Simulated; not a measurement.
Reactions of `OC(=[Se])O[SiH3]`.

Isolated molecules relaxed with PBE0-D4/def2-TZVP; ΔE leaves out vibrations. CBS: MP2 limit from def2 TZ/QZ plus the TZ coupled-cluster correction, frozen cores. This one scheme is used for every species. Functionals use def2-TZVPP. def2 core potentials past Kr. For Mg, Se, Te outer-core shells are correlated without core-valence functions, which leaves a few kJ/mol of doubt a bond. Scalar relativity is left out up to krypton. One conformer a species, not always the lowest.

| reaction | CCSD(T)/CBS(def2) (kcal/mol) |
| --- | --- |
| `OC(=[Se])O[SiH3]` + NH₃ → `NC(O)=[Se]` + `O[SiH3]` | -6.0 |
| `OC(=[Se])O[SiH3]` + `OB(O)[TeH]` → `OB(O)[Te][SiH3]` + `OC(O)=[Se]` | 4.1 |
| `OC(=[Se])O[SiH3]` + `OBF` → `FBO[SiH3]` + `OC(O)=[Se]` | 0.2 |
| `OC(=[Se])O[SiH3]` + `[CH2]1[NH][AlH]1` → `[SiH3][CH]1[NH][AlH]1` + `OC(O)=[Se]` | 18.7 |
| `OC(=[Se])O[SiH3]` + `OB(S)Cl` → `[SiH3]OB(S)Cl` + `OC(O)=[Se]` | ? |
| `OC(=[Se])O[SiH3]` + `[OH][Mg][OH]` → `[OH][Mg][O][SiH3]` + `OC(O)=[Se]` | ? |
| `OC(=[Se])O[SiH3]` + `NC(N)O` → `NC(O)N[SiH3]` + `OC(O)=[Se]` | 9.3 |

Problem. Fill in the missing values. (Estimate.)

Solution. Computed: `OC(=[Se])O[SiH3]` + `OB(S)Cl` → `[SiH3]OB(S)Cl` + `OC(O)=[Se]`: +0.2 kcal/mol; `OC(=[Se])O[SiH3]` + `[OH][Mg][OH]` → `[OH][Mg][O][SiH3]` + `OC(O)=[Se]`: -9.3 kcal/mol.

Largest T1 diagnostic: 0.016, for `OC(=[Se])O[SiH3]`.

Wall times of runs on species here (4 to 13 atoms): PBE0-D4/def2-TZVPP single point (17 runs), 0.46 to 3.6 s each; PBE0-D4/def2-TZVP vibrational analysis (16 runs), 7.5 s to 3.2 min each. They ran on 2 to 4 threads of various AMD EPYC, Arm Neoverse and Intel Xeon processors (where recorded). Some hosts were shared with other jobs. The program was a development build.
